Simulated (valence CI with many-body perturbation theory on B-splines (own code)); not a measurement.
Results of a calculation; reference values are marked as such.
**Mc102+: what the settings do**

Method: configuration interaction combined with many-body perturbation theory (CI+MBPT): three valence electrons over a frozen Dirac-Fock core [Ne], radial functions for each j: 6 s, 6 p, 5 d, 3 f, 1 g, with the one-electron correlation potential Σ1 (screened to all orders), the two-electron term Σ2, the three-electron term Σ3, Breit, model QED; selected single and double excitations, second order for the rest, scaled by the run's own slope (own B-spline code, finite nucleus).

No measured spectrum was set against this ion. As an estimate, large intervals hold to a few tenths of a per cent, small ones and those within an open d or f shell to about a per cent. The start configuration was taken from a lighter ion of the sequence.

The reference run has the lowest level (3s^2 3p1/2) J=1/2 and an ionisation energy of 21143.6 eV. Its largest variational space holds 2893 state functions.

Levels are named by their leading jj configuration (3d3/2^4 stands for four electrons in 3d with j = 3/2), which in mixed levels can hold well under half, so a name can repeat and another be missing. Letters in brackets count levels of one name in rising energy.

| Level | Reference (eV) | Shift (cm⁻¹) |
| --- | --- | --- |
| (3s 3p1/2^2) J=1/2 | 329.9 | -32 |
| (3s^2 3p3/2) J=3/2 | 3534.5 | +60 |
| (3s 3p1/2 3p3/2) J=3/2 [a] | 3803.1 | +29 |
| (3s 3p1/2 3p3/2) J=5/2 | 3836.1 | +28 |
| (3s 3p1/2 3p3/2) J=3/2 [b] | 3863.9 | +39 |
| (3s 3p1/2 3p3/2) J=1/2 | 3889.6 | +28 |
| (3s^2 3d3/2) J=3/2 | 3956.6 | +56 |
| (3s 3p1/2 3d3/2) J=3/2 [a] | 4166.2 | +32 |
| (3p1/2^2 3p3/2) J=3/2 | 4201.8 | +10 |
| (3s 3p1/2 3d3/2) J=5/2 | 4204.0 | +36 |
| (3s 3p1/2 3d3/2) J=1/2 | 4260.3 | +36 |
| (3s 3p1/2 3d3/2) J=3/2 [b] | 4284.9 | +26 |

The ionisation energy moves by +0.013 eV.

(1) Which of these changes was made?
A. Breit term on → off
B. logarithmic knot step 0.27 → 0.2
C. screening of Σ1 on → off
D. scale of Σ2 1 → 3

Answers

(1) C. screening of Σ1 on → off.

Timing: 4 timed runs behind this needed 8.8 to 10 s of wall time each, on one thread of Arm Neoverse V1. The hosts were shared with other jobs, which can slow a run.
